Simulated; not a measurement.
Molecule: hydrogen fluoride with 1 CH3OH, CH5FO, charge 0, multiplicity 1. 
Coordinates optimised at B3LYP-D3(BJ)/def2-TZVP:
```xyz
8

F      0.0272    -1.7417     0.8145
H     -0.2712    -0.9032     0.4831
C      0.5842     1.2305    -0.5789
O     -0.6190     0.5612    -0.1790
H      1.0934     0.6914    -1.3810
H      1.2289     1.2540     0.2963
H      0.3720     2.2536    -0.8952
H     -1.2218     0.5067    -0.9281
```
Charge 0, spin multiplicity 1.

Basis-set convergence of Hartree-Fock and CCSD correlation energies (hartree) with the program. Valence correlation only, unless marked. Spin-orbit coupling is left out. No relativistic terms.

| basis | functions | E(HF) | E(corr, CCSD) |
|---|---|---|---|
| cc-pVDZ | - | -215.08284 | -0.57328 |
| cc-pVTZ | 160 | -215.15915 | -0.72463 |
| cc-pVQZ | 315 | -215.17748 | -0.77510 |

Extrapolating the two largest sets (X = 3 and 4) as X^-3: E(corr) = (64·(-0.77510) - 27·(-0.72463))/37 = -0.8119 Eh, an estimate of the basis-set limit. The largest set recovers 95.5 % of it, the smallest 70.6 %.
